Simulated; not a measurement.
Reactions of `[AlH2][CH](S)O[SiH3]`.

Gas-phase electronic energies from the program, PBE0-D4/def2-TZVP geometries. CCSD(T)/CBS is the MP2 limit (def2-TZVPP, def2-QZVPP) plus CCSD(T) − MP2 in def2-TZVPP, frozen cores. This one scheme is used for every species. For Se outer-core shells are correlated without core-valence functions, which leaves a few kJ/mol of doubt a bond. Scalar relativity is left out up to krypton. One conformer a species, not always the lowest. Close contacts that the SMILES don't draw, and that count in the energies: S···Al 2.50 Å in `[AlH2][CH](S)O[SiH3]`; Cl···Al 2.46 Å in `[AlH2][C]1(Cl)C[SiH2]1`.

Q: Order these by ΔE at CCSD(T)/CBS, lowest first. (Estimate.)
A. `[AlH2][CH](S)O[SiH3]` + CH₃NH₂ → `C[NH][AlH2]` + `[SiH3]OCS`
B. `[AlH2][CH](S)O[SiH3]` + `[SiH3]N[SiH3]` → `[AlH2][N]([SiH3])[SiH3]` + `[SiH3]OCS`
C. `[AlH2][CH](S)O[SiH3]` + `ClC1C[SiH2]1` → `[AlH2][C]1(Cl)C[SiH2]1` + `[SiH3]OCS`
D. `[AlH2][CH](S)O[SiH3]` + H₂Se → `[AlH2][SeH]` + `[SiH3]OCS`
E. `[AlH2][CH](S)O[SiH3]` + NH₃ → `NC(S)O[SiH3]` + `[AlH3]`

A: D (-1.20 eV), B (-0.98 eV), A (-0.88 eV), C (-0.08 eV), E (+0.59 eV).

Largest T1 diagnostic: 0.013, for `[AlH2][CH](S)O[SiH3]`.

Wall-clock times of runs on species here (3 to 12 atoms): PBE0-D4/def2-TZVPP single point (13 runs), 0.35 to 6.5 s each; PBE0-D4/def2-TZVP vibrational analysis (11 runs), 4.5 s to 2.8 min each. They ran on 2 to 4 threads of various AMD EPYC, Arm Neoverse and Intel Xeon processors (where recorded). Some hosts were shared with other jobs. The program was a development build.
